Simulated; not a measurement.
Reactions of AlH₆PSi, SMILES `[AlH2][SiH2]P`.

Computed with an electronic-structure code on PBE0-D4/def2-TZVP structures; ΔE is electronic, products minus reactants. CCSD(T)/CBS adds triple-zeta CCSD(T) − MP2 to the extrapolated MP2 energy (def2 sets, frozen cores). This one scheme is used for every species. Functionals use def2-TZVPP. B3LYP here is the variant with VWN-RPA as its local correlation; programs differ in this. For Se outer-core shells are correlated without core-valence functions, which leaves a few kJ/mol of doubt a bond. Scalar relativity is left out up to krypton. One conformer a species, not always the lowest. Close contacts that the SMILES don't draw, and that count in the energies: H···Al 1.82 Å in `[AlH2][SiH2][O][AlH][SiH3]`.

| reaction | B3LYP-D4 (kcal/mol) | B2PLYP (kcal/mol) | CCSD(T)/CBS(def2) (kcal/mol) |
| --- | --- | --- | --- |
| `[AlH2][SiH2]P` + `CN(C)C` → `CN(C)[CH2][AlH2]` + `[SiH3]P` | 5.6 | 5.5 | 5.8 |
| `[AlH2][SiH2]P` + `C[SiH2]O` → `C[SiH2]OP` + `[AlH2][SiH3]` | 6.4 | 6.8 | 8.1 |
| `[AlH2][SiH2]P` + H₂S → `PS` + `[AlH2][SiH3]` | 3.7 | 3.5 | 4.6 |
| `[AlH2][SiH2]P` + CH₃NH₂ → `NC[SiH2]P` + `[AlH3]` | 4.7 | 5.0 | 4.9 |
| `[AlH2][SiH2]P` + `[OH][AlH][SiH3]` → `[AlH2][SiH2][O][AlH][SiH3]` + PH₃ | -27.7 | -26.5 | -29.6 |
| `[AlH2][SiH2]P` + `CCNC` → `CC[N](C)[AlH2]` + `[SiH3]P` | -21.4 | -21.6 | -21.1 |
| `[AlH2][SiH2]P` + `[SeH][SiH2][SeH]` → `P[Se][SiH2][SeH]` + `[AlH2][SiH3]` | 0.2 | 0.6 | 0.9 |
| `[AlH2][SiH2]P` + H₂O → `O[SiH2][AlH2]` + PH₃ | -12.8 | -13.9 | -11.3 |
| `[AlH2][SiH2]P` + `C=C=C=N` → `C=C=C=[N][AlH2]` + `[SiH3]P` | -28.1 | -29.3 | -26.2 |
| `[AlH2][SiH2]P` + `N=C(F)F` → `FC(F)=NP` + `[AlH2][SiH3]` | 10.0 | 10.0 | 11.9 |

Largest T1 diagnostic: 0.016, for `C=C=C=[N][AlH2]`.

Wall times of runs on species here (3 to 15 atoms): PBE0-D4/def2-TZVPP single point (25 runs), 0.2 to 19 s each; B3LYP-D4/def2-TZVPP single point (25 runs), 0.25 to 24 s each; PBE0-D4/def2-TZVP relaxation (25 runs), 0.6 s to 3.4 min each; CCSD(T)/def2-TZVPP single point (25 runs), 0.3 s to 15 min each; PBE0-D4/def2-TZVP vibrational analysis (23 runs), 0.8 s to 7.7 min each. They ran on 2 to 4 threads of various Arm Neoverse and Intel Xeon processors (where recorded). Some hosts were shared with other jobs. The program was a development build.
